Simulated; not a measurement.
The numbers below are computed, except where a source is named.
How relativity changes the ionisation of neutral francium ([Rn] 7s1) to Fr+ ([Rn]). Spin-unpolarised spherical Kohn-Sham, PBE, point nucleus unless stated (finite: rms radius 5.6951 fm), a radial shooting solver on a logarithmic mesh with Libxc functionals. A level marked "c x" has the speed of light scaled by that factor.

| level | E(Fr) (hartree) | E(Fr+) (hartree) | IE (eV) | HOMO | <r> HOMO (bohr) |
|---|---|---|---|---|---|
| non-rel. | -22479.6791 | -22479.5477 | 3.576 | 7s | 6.161 |
| scalar-rel. | -24258.6004 | -24258.4521 | 4.035 | 7s | 5.514 |
| scalar-rel., finite nucleus | -24248.4006 | -24248.2525 | 4.032 | 7s | 5.518 |
| Dirac | -24328.7531 | -24328.6049 | 4.033 | 7s1/2 | 5.519 |
| Dirac, finite nucleus | -24318.3899 | -24318.2418 | 4.030 | 7s1/2 | 5.523 |
| Dirac, c x 3 | -22647.6142 | -22647.4815 | 3.611 | 7s1/2 | 6.103 |
| Dirac, c x 5 | -22539.3274 | -22539.1955 | 3.588 | 7s1/2 | 6.140 |
| Dirac, c x 10 | -22494.5080 | -22494.3765 | 3.579 | 7s1/2 | 6.156 |

NIST Atomic Spectra Database: 4.073 eV (measured). The relativistic part of the total energy of Fr is -1839 hartree (Dirac, finite nucleus), 8.2 % of the non-relativistic value. Spin polarisation and multiplet splitting of open shells are left out at every level.

Beside tabulated values, note that relativity, absent from the non-relativistic runs, is large for the heavy elements, and spin-unpolarised runs miss the spin-polarisation part of the exchange energy of open shells, and scalar-relativistic runs lack spin-orbit coupling.

Cost: 16 timed runs behind this needed 0.16 to 0.29 s of wall time each (median 0.23 s), on one thread (processor not recorded).
